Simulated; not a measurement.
Program: an electronic-structure code.

input.yaml

```yaml
crystal:
  lattice:
    - [7.398, 0.0, 0.0]
    - [-3.699, 6.406856, 0.0]
    - [0.0, 0.0, 13.0]
  atoms:
    - { symbol: C, position: [0.00945979, -0.00588047, 0.07146154] }
    - { symbol: C, position: [0.22918149, 0.1041133, 0.07141948] }
    - { symbol: C, position: [0.00696339, 0.32505442, 0.07202876] }
    - { symbol: C, position: [0.23006049, 0.4357945, 0.07599819] }
    - { symbol: C, position: [0.00802345, 0.66252244, 0.07635148] }
    - { symbol: C, position: [0.23098922, 0.77309291, 0.07204209] }
    - { symbol: C, position: [0.34099983, -0.00710074, 0.07176232] }
    - { symbol: C, position: [0.56441706, 0.10401754, 0.07142165] }
    - { symbol: C, position: [0.33650829, 0.32490532, 0.07904228] }
    - { symbol: C, position: [0.56011137, 0.43071311, 0.10248915] }
    - { symbol: C, position: [0.3433506, 0.66234389, 0.07603747] }
    - { symbol: C, position: [0.56069467, 0.77323571, 0.07913633] }
    - { symbol: C, position: [0.67413972, -0.00597268, 0.07148637] }
    - { symbol: C, position: [0.89717343, 0.10525032, 0.07181118] }
    - { symbol: C, position: [0.67769336, 0.32421166, 0.07908491] }
    - { symbol: C, position: [0.89456722, 0.43560977, 0.0763182] }
    - { symbol: C, position: [0.67847935, 0.66741503, 0.10258494] }
    - { symbol: C, position: [0.90254962, 0.77392716, 0.07917243] }
    - { symbol: "N", position: [0.62616929, 0.54892979, 0.20138619] }
    - { symbol: H, position: [0.49803726, 0.54890182, 0.23204244] }
basis:
  ecutwfc: 420.0
kpoints:
  mp_grid: { grid: [2, 2, 1] }
hamiltonian:
  xc: pbe
scf:
  occupations: { method: gaussian, width: 0.05 }
  lower_state_search: "off"
  max_iter: 81
neb:
  images: 5
  f_tol: 0.05
  initial_path: idpp
  max_iterations: 8
  optimiser: lbfgs
  final_atoms:
    - { symbol: C, position: [0.01181268, 0.00074836, 0.10258494] }
    - { symbol: C, position: [0.23588295, 0.10726049, 0.07917243] }
    - { symbol: C, position: [0.00747305, 0.32736065, 0.07148637] }
    - { symbol: C, position: [0.23050676, 0.43858365, 0.07181118] }
    - { symbol: C, position: [0.01102669, 0.65754499, 0.07908491] }
    - { symbol: C, position: [0.22790055, 0.7689431, 0.0763182] }
    - { symbol: C, position: [0.34135678, -0.00414423, 0.07635148] }
    - { symbol: C, position: [0.56432255, 0.10642624, 0.07204209] }
    - { symbol: C, position: [0.34279312, 0.32745286, 0.07146154] }
    - { symbol: C, position: [0.56251482, 0.43744663, 0.07141948] }
    - { symbol: C, position: [0.34029672, 0.65838775, 0.07202876] }
    - { symbol: C, position: [0.56339382, 0.76912783, 0.07599819] }
    - { symbol: C, position: [0.67668393, -0.00432278, 0.07603747] }
    - { symbol: C, position: [0.894028, 0.10656904, 0.07913633] }
    - { symbol: C, position: [0.67433316, 0.32623259, 0.07176232] }
    - { symbol: C, position: [0.89775039, 0.43735087, 0.07142165] }
    - { symbol: C, position: [0.66984162, 0.65823865, 0.07904228] }
    - { symbol: C, position: [0.8934447, 0.76404644, 0.10248915] }
    - { symbol: "N", position: [0.95950262, 0.88226312, 0.20138619] }
    - { symbol: H, position: [0.83137059, 0.88223515, 0.23204244] }
  order_check: true
  spring: -5.0
```

Run as:

```bash
$ dft run input.yaml --threads 1 --pin off --max-ram 3072MiB --backend cpu --events-out ev --progress --plain --runs-dir out
```

Q: Does this input run?

A: The program refused the input.

```
Error: invalid value for `neb.spring`: must be finite and > 0; got -5 eV/Å²
```

The PBE path search behind this (20 atoms in its input) lasted 0.02 s of wall time on one thread of Arm Neoverse V2. The host was shared with other jobs. The program was a development build.
